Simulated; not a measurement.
Reactions of `N=C([SiH3])BO`.

Program: an electronic-structure code. Geometries: PBE0-D4/def2-TZVP. ΔE: electronic, gas phase. CCSD(T)/CBS adds triple-zeta CCSD(T) − MP2 to the extrapolated MP2 energy (def2 sets, frozen cores). This one scheme is used for every species. For Br outer-core shells are correlated without core-valence functions, which leaves a few kJ/mol of doubt a bond. Scalar relativity is left out up to krypton. One conformer a species, not always the lowest.

(1) Order these by ΔE at CCSD(T)/CBS, lowest first. (Best estimate.)
A. `N=C([SiH3])BO` + `C[SiH](O)[SiH3]` → `C[SiH](O)BO` + `N=C([SiH3])[SiH3]`
B. `N=C([SiH3])BO` + `O[SiH](F)F` → `F[SiH](F)O[SiH3]` + `N=CBO`
C. `N=C([SiH3])BO` + `F[Si]([SiH3])(Cl)Cl` → `OB[Si](F)([SiH3])Cl` + `N=C([SiH3])Cl`
D. `N=C([SiH3])BO` + `CC1N[SiH2]1` → `[SiH3]C1N[SiH2]1` + `CC(=N)BO`
E. `N=C([SiH3])BO` + `OC[SiH2]S` → `[SiH3]OC[SiH2]S` + `N=CBO`
F. `N=C([SiH3])BO` + `OBF` → `OBOBF` + `N=C[SiH3]`
G. `N=C([SiH3])BO` + `FCBr` → `FC([SiH3])Br` + `N=CBO`

Largest T1 diagnostic: 0.014, for `N=CBO`.

## Answers

(1) B (-1.31 eV), E (-1.14 eV), F (-1.02 eV), D (-0.30 eV), G (-0.06 eV), A (+0.50 eV), C (+1.63 eV).

Wall times of runs on species here (5 to 13 atoms): PBE0-D4/def2-TZVP relaxation (20 runs), 6.5 to 77 s each; PBE0-D4/def2-TZVP vibrational analysis (17 runs), 14 s to 4.9 min each. They ran on 2 to 4 threads of various AMD EPYC, Arm Neoverse and Intel Xeon processors (where recorded). Some hosts were shared with other jobs. The program was a development build.
